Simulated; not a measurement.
Values are calculated unless marked as measured or tabulated.
Cd XX, 29 electrons, occupied as [Ar] 3d10 4s1. Level of theory: Dirac Kohn-Sham, SOGGA, spin-unpolarised, spherical densities, point nucleus (a radial shooting solver on a logarithmic mesh with Libxc functionals).

Unscreened Slater integrals over Kohn-Sham orbitals (cm^-1). Large and small components are both included.

| integral | value |
|---|---|
| F0(4s1/2,4s1/2) | 259810 |
| F0(4s1/2,3d5/2) | 326740 |
| G2(4s1/2,3d5/2) | 30788 |
| F0(4s1/2,3d3/2) | 327270 |
| G2(4s1/2,3d3/2) | 30564 |
| F0(4s1/2,3p3/2) | 322560 |
| G1(4s1/2,3p3/2) | 31347 |
| F0(3d5/2,3d5/2) | 608980 |
| F2(3d5/2,3d5/2) | 305750 |
| F4(3d5/2,3d5/2) | 195590 |
| F0(3d5/2,3d3/2) | 612020 |
| F2(3d5/2,3d3/2) | 306840 |
| G2(3d5/2,3d3/2) | 305080 |
| G4(3d5/2,3d3/2) | 195140 |
| F0(3d5/2,3p3/2) | 576730 |
| F2(3d5/2,3p3/2) | 278760 |
| G1(3d5/2,3p3/2) | 315360 |
| G3(3d5/2,3p3/2) | 204200 |
| F0(3d3/2,3d3/2) | 615120 |
| F2(3d3/2,3d3/2) | 308000 |
| F0(3d3/2,3p3/2) | 579200 |
| F2(3d3/2,3p3/2) | 278760 |
| G1(3d3/2,3p3/2) | 313780 |
| G3(3d3/2,3p3/2) | 203200 |
| F0(3p3/2,3p3/2) | 557400 |
| F2(3p3/2,3p3/2) | 280860 |

Time and hardware: the run behind this took 0.1 s of wall time on one thread (processor not recorded).
